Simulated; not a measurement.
Relaxation of OsCpCl(PF3)2 (C₅H₅ClF₆OsP₂) with RKS PBE-D4/def2-SVP.

```sh
$ dft run in.yaml --threads 6 --pin off --events-out ev --progress --plain --max-ram 7833MiB
```

```yaml
crystal:
  periodic: [false, false, false]
  atoms:
    - {symbol: Os, position_ang: [0.188800, 0.033300, -0.174270]}
    - {symbol: C, position_ang: [0.849540, -1.154170, 1.622700]}
    - {symbol: C, position_ang: [-0.525780, -0.783740, 1.805450]}
    - {symbol: C, position_ang: [-0.590140, 0.623090, 1.865350]}
    - {symbol: C, position_ang: [0.735110, 1.134010, 1.695250]}
    - {symbol: C, position_ang: [1.618590, 0.027990, 1.604240]}
    - {symbol: H, position_ang: [1.235800, -2.161090, 1.672780]}
    - {symbol: H, position_ang: [-1.338490, -1.467560, 1.999040]}
    - {symbol: H, position_ang: [-1.467170, 1.211530, 2.087520]}
    - {symbol: H, position_ang: [1.029360, 2.164440, 1.825750]}
    - {symbol: H, position_ang: [2.694950, 0.082620, 1.553370]}
    - {symbol: Cl, position_ang: [1.764580, 0.531650, -1.918850]}
    - {symbol: P, position_ang: [-0.643890, 1.577530, -1.566080]}
    - {symbol: F, position_ang: [0.022150, 2.982540, -1.836270]}
    - {symbol: F, position_ang: [-2.103140, 2.224720, -1.392150]}
    - {symbol: F, position_ang: [-0.891800, 1.221570, -3.087570]}
    - {symbol: P, position_ang: [-0.441610, -1.583460, -1.566610]}
    - {symbol: F, position_ang: [-0.149660, -1.613070, -3.115440]}
    - {symbol: F, position_ang: [-1.982480, -1.959280, -1.747880]}
    - {symbol: F, position_ang: [-0.004730, -3.092640, -1.326320]}
basis:
  gaussian: {orbitals: def2-SVP}
hamiltonian: {xc: pbe, dispersion: d4}
scf: {lower_state_search: "off"}
output: {orbitals: {seedname: orbitals}}
relax: {f_tol: 0.03, max_steps: 70}
```

Run time 2.3 min (6 threads of Intel Xeon on a shared host).

Positions (Å) and forces (eV/Å) at steps 1, 2, 3, 4, 5, 6, 7, 9, 10, 11, 12, 13, 14, 16 of 17:

```xyz
20
step=1 energy=-55083.9334 eV
Os    0.189    0.033   -0.174   -0.568    0.074    0.122
C     0.850   -1.154    1.623    0.168   -0.434    0.383
C    -0.526   -0.784    1.805   -0.097   -0.376   -0.172
C    -0.590    0.623    1.865   -0.223    0.232   -0.322
C     0.735    1.134    1.695    0.234    0.486    0.406
C     1.619    0.028    1.604    0.178   -0.011   -0.117
H     1.236   -2.161    1.673    0.234   -0.577   -0.206
H    -1.338   -1.468    1.999   -0.532   -0.377   -0.100
H    -1.467    1.212    2.088   -0.583    0.338   -0.065
H     1.029    2.164    1.826    0.174    0.613   -0.155
H     2.695    0.083    1.553    0.649    0.032   -0.262
Cl    1.765    0.532   -1.919    1.311    0.013   -0.272
P    -0.644    1.578   -1.566   -1.091   -0.071   -0.027
F     0.022    2.983   -1.836    0.989    0.762    0.359
F    -2.103    2.225   -1.392   -0.579   -0.179    0.815
F    -0.892    1.222   -3.088    0.077   -0.699   -0.870
P    -0.442   -1.583   -1.567   -0.751   -0.044    0.296
F    -0.150   -1.613   -3.115    0.618    0.583   -0.942
F    -1.982   -1.959   -1.748   -0.906    0.277    0.360
F    -0.005   -3.093   -1.326    0.698   -0.641    0.767
20
step=2 energy=-55084.4251 eV
Os    0.193    0.041   -0.176   -0.094   -0.103   -0.447
C     0.860   -1.164    1.638    0.081   -0.314    0.025
C    -0.533   -0.793    1.776   -0.021   -0.307   -0.162
C    -0.602    0.628    1.826   -0.112    0.344   -0.128
C     0.743    1.144    1.714    0.068    0.383    0.051
C     1.631    0.029    1.590    0.014    0.023    0.090
H     1.249   -2.186    1.620    0.047   -0.082   -0.107
H    -1.371   -1.484    1.906   -0.083   -0.056   -0.071
H    -1.506    1.223    1.989   -0.093    0.050   -0.050
H     1.035    2.196    1.781    0.038    0.097   -0.080
H     2.717    0.087    1.472    0.100    0.006   -0.113
Cl    1.951    0.547   -1.849    0.133   -0.241    0.330
P    -0.672    1.547   -1.572   -0.563    0.388    0.315
F     0.039    2.958   -1.755    0.406    0.302    0.108
F    -2.132    2.180   -1.308   -0.168   -0.235    0.337
F    -0.918    1.232   -3.112    0.092   -0.350   -0.319
P    -0.503   -1.575   -1.524    0.183   -0.076    0.034
F    -0.141   -1.577   -3.071    0.157    0.240   -0.494
F    -2.044   -1.970   -1.717   -0.360    0.197    0.248
F     0.006   -3.064   -1.229    0.176   -0.266    0.433
20
step=3 energy=-55084.6014 eV
Os    0.199    0.038   -0.195    0.671    0.296   -0.274
C     0.861   -1.168    1.620    0.023   -0.121   -0.108
C    -0.540   -0.794    1.728   -0.139   -0.140   -0.087
C    -0.614    0.641    1.775   -0.087    0.087   -0.034
C     0.739    1.162    1.694    0.025    0.061   -0.061
C     1.629    0.037    1.579   -0.002    0.062    0.056
H     1.253   -2.194    1.552   -0.035    0.155    0.026
H    -1.390   -1.488    1.816    0.116    0.096   -0.001
H    -1.531    1.236    1.904    0.105   -0.078   -0.027
H     1.031    2.222    1.721   -0.016   -0.136   -0.014
H     2.717    0.096    1.420   -0.133    0.002    0.008
Cl    2.089    0.459   -1.744   -0.171   -0.165    0.317
P    -0.695    1.574   -1.519   -0.455   -0.018    0.113
F     0.014    3.001   -1.678    0.042   -0.036    0.040
F    -2.176    2.147   -1.215    0.185   -0.120    0.080
F    -0.920    1.234   -3.065    0.021    0.062   -0.103
P    -0.477   -1.586   -1.521   -0.159   -0.115   -0.033
F    -0.143   -1.625   -3.085   -0.008    0.015    0.021
F    -2.050   -1.912   -1.636    0.036    0.006    0.010
F     0.004   -3.079   -1.152   -0.020    0.086    0.071
20
step=4 energy=-55084.6652 eV
Os    0.245    0.046   -0.228    0.091    0.030   -0.317
C     0.866   -1.161    1.590   -0.001    0.015    0.010
C    -0.540   -0.791    1.664   -0.012    0.047    0.008
C    -0.618    0.648    1.712    0.002   -0.039   -0.012
C     0.738    1.174    1.663    0.026   -0.041    0.023
C     1.630    0.049    1.579   -0.044    0.064   -0.005
H     1.264   -2.183    1.531   -0.021    0.094    0.018
H    -1.390   -1.484    1.737    0.064    0.049   -0.014
H    -1.539    1.240    1.816    0.065   -0.045   -0.020
H     1.028    2.233    1.683   -0.010   -0.081    0.020
H     2.718    0.112    1.433   -0.080    0.000    0.023
Cl    2.222    0.347   -1.646   -0.180   -0.060    0.127
P    -0.725    1.569   -1.500   -0.022    0.101    0.166
F    -0.019    3.010   -1.582   -0.104   -0.011   -0.089
F    -2.201    2.103   -1.108    0.225   -0.134   -0.084
F    -0.974    1.318   -3.066   -0.022    0.079    0.143
P    -0.478   -1.585   -1.518    0.040   -0.230   -0.015
F    -0.150   -1.686   -3.084   -0.099   -0.030    0.132
F    -2.062   -1.889   -1.601    0.195    0.043   -0.035
F    -0.014   -3.068   -1.074   -0.114    0.150   -0.080
20
step=5 energy=-55084.6842 eV
Os    0.274    0.043   -0.247    0.067   -0.053   -0.102
C     0.870   -1.153    1.586   -0.016   -0.004    0.005
C    -0.538   -0.786    1.636    0.028    0.062    0.004
C    -0.618    0.651    1.677   -0.001   -0.042   -0.002
C     0.737    1.179    1.652    0.026   -0.033    0.008
C     1.631    0.058    1.581   -0.037    0.055    0.053
H     1.272   -2.171    1.545    0.006    0.003    0.001
H    -1.386   -1.478    1.696    0.000   -0.005   -0.002
H    -1.540    1.241    1.759    0.009   -0.005    0.000
H     1.027    2.235    1.684    0.002    0.006    0.003
H     2.719    0.122    1.457   -0.007    0.002    0.012
Cl    2.261    0.294   -1.625   -0.031   -0.015   -0.001
P    -0.709    1.580   -1.483   -0.164    0.020    0.023
F    -0.068    3.052   -1.568   -0.046   -0.105   -0.027
F    -2.192    2.046   -1.039    0.154   -0.035   -0.075
F    -1.002    1.350   -3.045    0.021    0.067    0.118
P    -0.468   -1.597   -1.518   -0.047   -0.085   -0.050
F    -0.151   -1.726   -3.083   -0.032   -0.021    0.080
F    -2.060   -1.850   -1.602    0.114    0.025   -0.015
F    -0.059   -3.090   -1.062   -0.046    0.162   -0.034
20
step=6 energy=-55084.6889 eV
Os    0.290    0.036   -0.253   -0.075    0.049   -0.063
C     0.877   -1.148    1.591   -0.009   -0.032    0.016
C    -0.532   -0.785    1.629    0.034    0.009   -0.011
C    -0.618    0.650    1.664    0.009   -0.026    0.002
C     0.735    1.182    1.649    0.025   -0.019    0.020
C     1.633    0.066    1.592   -0.005    0.032    0.016
H     1.284   -2.164    1.559    0.007   -0.013    0.007
H    -1.377   -1.481    1.683   -0.010   -0.013    0.002
H    -1.542    1.236    1.735   -0.007    0.006   -0.001
H     1.022    2.239    1.684    0.000    0.020   -0.009
H     2.722    0.134    1.482    0.010    0.003    0.004
Cl    2.269    0.267   -1.638    0.015    0.003   -0.004
P    -0.711    1.571   -1.472   -0.066    0.058   -0.033
F    -0.080    3.046   -1.556   -0.017   -0.055    0.001
F    -2.192    2.028   -1.019    0.091   -0.040   -0.026
F    -1.013    1.355   -3.033    0.004    0.016    0.048
P    -0.468   -1.590   -1.530   -0.037   -0.119    0.027
F    -0.148   -1.744   -3.090   -0.002    0.014    0.044
F    -2.061   -1.815   -1.619    0.042    0.037   -0.023
F    -0.091   -3.084   -1.057   -0.011    0.071   -0.020
20
step=7 energy=-55084.6913 eV
Os    0.292    0.036   -0.255   -0.011   -0.025   -0.017
C     0.887   -1.146    1.593    0.000   -0.016    0.003
C    -0.523   -0.790    1.628    0.014   -0.011   -0.004
C    -0.616    0.644    1.663   -0.013    0.014   -0.008
C     0.734    1.183    1.649    0.013    0.002    0.020
C     1.637    0.072    1.596    0.003    0.016    0.001
H     1.300   -2.160    1.566    0.004   -0.006   -0.002
H    -1.365   -1.491    1.680   -0.003   -0.007    0.004
H    -1.543    1.226    1.732   -0.005    0.004    0.005
H     1.015    2.242    1.682   -0.003    0.008   -0.002
H     2.726    0.145    1.492    0.005    0.001   -0.006
Cl    2.272    0.259   -1.639    0.010    0.011   -0.003
P    -0.712    1.566   -1.474   -0.025    0.049   -0.001
F    -0.087    3.042   -1.555    0.012   -0.008    0.003
F    -2.191    2.018   -1.018    0.010   -0.018   -0.001
F    -1.018    1.358   -3.034    0.007   -0.017    0.003
P    -0.473   -1.587   -1.530   -0.042   -0.059    0.011
F    -0.129   -1.754   -3.083    0.009    0.000    0.006
F    -2.068   -1.777   -1.649    0.014    0.023   -0.016
F    -0.137   -3.085   -1.045    0.001    0.039    0.003
20
step=9 energy=-55084.6940 eV rejected
Os    0.291    0.033   -0.255    0.025   -0.037    0.011
C     0.926   -1.145    1.586    0.020    0.028   -0.013
C    -0.489   -0.814    1.634   -0.021    0.001    0.014
C    -0.609    0.620    1.674    0.012    0.003    0.003
C     0.733    1.182    1.653   -0.017    0.003   -0.015
C     1.654    0.088    1.586    0.002   -0.025   -0.010
H     1.356   -2.152    1.554    0.003    0.001   -0.002
H    -1.317   -1.530    1.702    0.010    0.001   -0.026
H    -1.545    1.185    1.757    0.005   -0.006    0.001
H     0.994    2.247    1.681   -0.002   -0.010    0.003
H     2.741    0.181    1.469   -0.012    0.001    0.001
Cl    2.266    0.294   -1.642   -0.027    0.010    0.014
P    -0.728    1.560   -1.466   -0.005    0.001   -0.041
F    -0.111    3.039   -1.553   -0.003    0.006    0.008
F    -2.209    1.996   -1.009   -0.013    0.016    0.016
F    -1.035    1.342   -3.024    0.019    0.000    0.006
P    -0.493   -1.575   -1.535   -0.186   -0.282   -0.177
F     0.044   -1.885   -3.021   -0.172   -0.002    0.340
F    -2.079   -1.596   -1.876    0.424   -0.046    0.055
F    -0.389   -3.070   -0.914   -0.061    0.338   -0.189
20
step=10 energy=-55084.6989 eV
Os    0.290    0.033   -0.256   -0.009   -0.001    0.025
C     0.914   -1.145    1.587    0.000   -0.009    0.006
C    -0.500   -0.808    1.632    0.002   -0.007   -0.016
C    -0.613    0.626    1.670   -0.002   -0.002    0.008
C     0.731    1.182    1.651    0.006   -0.002    0.003
C     1.647    0.083    1.588   -0.004    0.012   -0.009
H     1.340   -2.155    1.559   -0.003    0.008   -0.006
H    -1.332   -1.520    1.691    0.004    0.000   -0.002
H    -1.547    1.195    1.749    0.000   -0.003    0.000
H     0.997    2.245    1.680   -0.002   -0.002    0.002
H     2.735    0.171    1.475    0.005    0.002   -0.002
Cl    2.261    0.286   -1.644    0.012    0.007   -0.007
P    -0.721    1.564   -1.469    0.012   -0.003    0.012
F    -0.094    3.039   -1.550   -0.004    0.007   -0.003
F    -2.200    2.011   -1.015   -0.006    0.002    0.002
F    -1.023    1.350   -3.028    0.001    0.001   -0.016
P    -0.489   -1.581   -1.531    0.004    0.011    0.021
F    -0.021   -1.842   -3.038   -0.001   -0.021   -0.007
F    -2.075   -1.663   -1.792   -0.007    0.004   -0.017
F    -0.301   -3.073   -0.957   -0.008   -0.004    0.007
20
step=11 energy=-55084.7017 eV
Os    0.290    0.034   -0.257    0.012   -0.007    0.014
C     0.927   -1.145    1.580   -0.002   -0.006   -0.003
C    -0.489   -0.818    1.629    0.004    0.002   -0.007
C    -0.611    0.616    1.673   -0.001   -0.005    0.002
C     0.728    1.181    1.653   -0.002   -0.005   -0.007
C     1.652    0.088    1.583   -0.004    0.006   -0.002
H     1.360   -2.152    1.548   -0.003    0.009   -0.006
H    -1.316   -1.536    1.687    0.006    0.002   -0.002
H    -1.549    1.179    1.758    0.002   -0.005   -0.001
H     0.988    2.245    1.684   -0.001   -0.003    0.002
H     2.739    0.184    1.466    0.003    0.001   -0.001
Cl    2.259    0.304   -1.648    0.000    0.003   -0.002
P    -0.722    1.567   -1.469   -0.002   -0.011   -0.005
F    -0.101    3.045   -1.543   -0.007    0.000   -0.005
F    -2.205    2.005   -1.018   -0.005    0.006   -0.005
F    -1.017    1.355   -3.031    0.008    0.010    0.015
P    -0.496   -1.579   -1.528   -0.031   -0.062   -0.026
F     0.024   -1.899   -3.010   -0.055   -0.013    0.103
F    -2.076   -1.611   -1.852    0.109   -0.017   -0.004
F    -0.382   -3.063   -0.904   -0.029    0.095   -0.061
20
step=12 energy=-55084.7028 eV
Os    0.292    0.036   -0.259   -0.005   -0.028    0.044
C     0.941   -1.145    1.572    0.001   -0.001   -0.006
C    -0.477   -0.827    1.625    0.001    0.011   -0.001
C    -0.610    0.605    1.675    0.000   -0.004    0.000
C     0.726    1.180    1.654    0.003   -0.002   -0.003
C     1.658    0.094    1.578   -0.001    0.006   -0.008
H     1.381   -2.148    1.534   -0.004    0.010    0.000
H    -1.298   -1.553    1.682    0.009    0.004   -0.005
H    -1.551    1.161    1.764    0.005   -0.006    0.000
H     0.978    2.246    1.688   -0.001   -0.007    0.004
H     2.743    0.198    1.460   -0.003    0.001    0.001
Cl    2.256    0.315   -1.653   -0.006    0.003   -0.001
P    -0.726    1.568   -1.467    0.008   -0.011   -0.003
F    -0.113    3.050   -1.531   -0.003    0.013    0.002
F    -2.215    1.996   -1.026   -0.002    0.001    0.002
F    -1.007    1.361   -3.031   -0.001    0.006   -0.016
P    -0.504   -1.577   -1.523   -0.074   -0.091   -0.064
F     0.068   -1.956   -2.974   -0.109   -0.019    0.163
F    -2.072   -1.555   -1.915    0.211   -0.052    0.015
F    -0.473   -3.048   -0.853   -0.030    0.168   -0.126
20
step=13 energy=-55084.7054 eV
Os    0.290    0.036   -0.258    0.047    0.003   -0.011
C     0.945   -1.145    1.570   -0.008   -0.005   -0.010
C    -0.474   -0.829    1.627    0.000    0.002   -0.001
C    -0.608    0.603    1.677   -0.001    0.001    0.003
C     0.727    1.180    1.654   -0.002   -0.009   -0.003
C     1.660    0.095    1.575   -0.007    0.007   -0.001
H     1.386   -2.147    1.531   -0.002    0.004    0.001
H    -1.294   -1.555    1.684    0.007    0.001   -0.003
H    -1.550    1.158    1.769    0.003   -0.003    0.001
H     0.978    2.246    1.690   -0.001   -0.003   -0.003
H     2.745    0.201    1.455   -0.002    0.001   -0.001
Cl    2.252    0.319   -1.655    0.003    0.002   -0.004
P    -0.726    1.569   -1.468   -0.028    0.004    0.015
F    -0.122    3.054   -1.520    0.002   -0.003   -0.001
F    -2.219    1.985   -1.030   -0.005    0.007   -0.007
F    -1.000    1.370   -3.034    0.012    0.000    0.002
P    -0.506   -1.576   -1.525   -0.059   -0.036    0.016
F     0.079   -1.983   -2.961   -0.047   -0.005    0.077
F    -2.064   -1.544   -1.939    0.095   -0.018   -0.008
F    -0.502   -3.037   -0.840   -0.005    0.049   -0.063
20
step=14 energy=-55084.7064 eV
Os    0.292    0.037   -0.259   -0.083   -0.031    0.043
C     0.952   -1.144    1.565    0.007   -0.013   -0.006
C    -0.467   -0.831    1.626    0.005    0.009    0.002
C    -0.604    0.600    1.679    0.007   -0.001   -0.003
C     0.729    1.179    1.653    0.012    0.005    0.006
C     1.664    0.098    1.571    0.009    0.013   -0.009
H     1.395   -2.145    1.522    0.002   -0.004    0.006
H    -1.284   -1.560    1.681   -0.001   -0.004    0.001
H    -1.547    1.152    1.775   -0.004    0.001   -0.001
H     0.978    2.246    1.688    0.000    0.002    0.003
H     2.749    0.206    1.446    0.001    0.000    0.005
Cl    2.248    0.326   -1.664   -0.014   -0.002    0.007
P    -0.732    1.571   -1.462    0.014    0.017   -0.069
F    -0.137    3.061   -1.494   -0.012   -0.006    0.012
F    -2.236    1.975   -1.049    0.035   -0.022    0.003
F    -0.977    1.382   -3.035   -0.006    0.005    0.027
P    -0.513   -1.579   -1.516    0.033    0.062   -0.031
F     0.102   -2.017   -2.925    0.025   -0.027   -0.040
F    -2.052   -1.525   -1.981   -0.044    0.026    0.000
F    -0.560   -3.031   -0.821    0.015   -0.030    0.043
20
step=16 energy=-55084.7077 eV
Os    0.288    0.036   -0.259    0.014    0.002   -0.014
C     0.962   -1.143    1.560   -0.004   -0.001    0.004
C    -0.457   -0.835    1.629    0.000    0.001    0.004
C    -0.599    0.596    1.684   -0.001    0.002    0.002
C     0.733    1.179    1.651    0.002   -0.004   -0.001
C     1.670    0.101    1.563   -0.001    0.002    0.002
H     1.408   -2.143    1.518    0.001   -0.001   -0.001
H    -1.272   -1.566    1.687    0.000   -0.001   -0.001
H    -1.544    1.145    1.785   -0.001    0.000    0.001
H     0.978    2.247    1.685    0.000    0.002   -0.002
H     2.754    0.213    1.435    0.000    0.000   -0.001
Cl    2.238    0.329   -1.670    0.002    0.000   -0.001
P    -0.734    1.570   -1.464   -0.024    0.026   -0.020
F    -0.166    3.072   -1.451   -0.007   -0.021    0.005
F    -2.253    1.938   -1.074    0.021   -0.004   -0.011
F    -0.941    1.408   -3.045    0.002    0.001    0.031
P    -0.520   -1.577   -1.517   -0.026   -0.038   -0.012
F     0.129   -2.070   -2.895   -0.012    0.009    0.031
F    -2.043   -1.489   -2.034    0.025    0.004    0.004
F    -0.630   -3.011   -0.788    0.009    0.021   -0.019
```

In the def2 sets Os takes a core potential; there is no spin–orbit coupling.
